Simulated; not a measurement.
A structure relaxed at PBE0-D4/def2-TZVP, charge 0, multiplicity 1:

```xyz
6

N     0.136    1.689    0.026
C     0.008    0.462    0.063
O    -0.610   -0.322    1.127
B    -0.130   -1.017    0.078
Br   -0.007   -2.797   -0.467
H     0.603    1.985   -0.827
```

Question: Give its formula and SMILES.

Answer: CHBBrNO, `N=C1OB1Br`.

Question: Point group (tolerance 0.08 Å, 0.16 Å for H)?

Answer: Cs.

Question: Summarise the bond lengths by kind.

Answer: 1 × C–N 1.234 Å; 1 × H–N 1.017 Å; 1 × C–O 1.459 Å; 1 × B–C 1.485 Å; 1 × B–O 1.347 Å; 1 × B–Br 1.866 Å.

Program: an electronic-structure code.

Wall times of runs on this molecule (6 atoms): PBE0-D4/def2-TZVP relaxation, 50 s; PBE0-D4/def2-TZVP vibrational analysis, 2.1 min. They ran on 2 threads of Arm Neoverse V1. The hosts were shared, and the program was a development build.
